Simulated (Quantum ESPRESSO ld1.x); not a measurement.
Results of a calculation; reference values are marked as such.
Q: The aim is the uranium ion U2+ in [Rn] 5f4. What will ld1.x (Quantum ESPRESSO 7.5) do with this input?

```
 &input
    zed=92.0,
    iswitch=1,
    rel=1,
    lsd=1,
    dft='PZ',
    config='[Rn] 5f4',
    verbosity='high',
    xmin=-20.0,
    prefix='ld1',
    max_out_wfc=37,
    file_charge='ld1.rho',
 /
```

A: Refused. The program stops in do_mesh with "ndmx is too small": a lower xmin needs more points.

Output (excerpt):

```
     Program LD1 v.7.5 starts

 %%%%%%%%%%%%%%%%%%%%%%%%%%%%%%%%%%%%%%%%%%%%%%%%%%%%%%%%%%%%%%%%%%%%%%%%%%%%%%
     Error in routine do_mesh (1):
     ndmx is too small
 %%%%%%%%%%%%%%%%%%%%%%%%%%%%%%%%%%%%%%%%%%%%%%%%%%%%%%%%%%%%%%%%%%%%%%%%%%%%%%

     stopping ...
```

Run on one thread of a shared host, so times are rough (Intel(R) Xeon(R) Processor @ 2.60GHz): 0.31 s of CPU time, 0.62 s wall, peak memory 26 MiB.
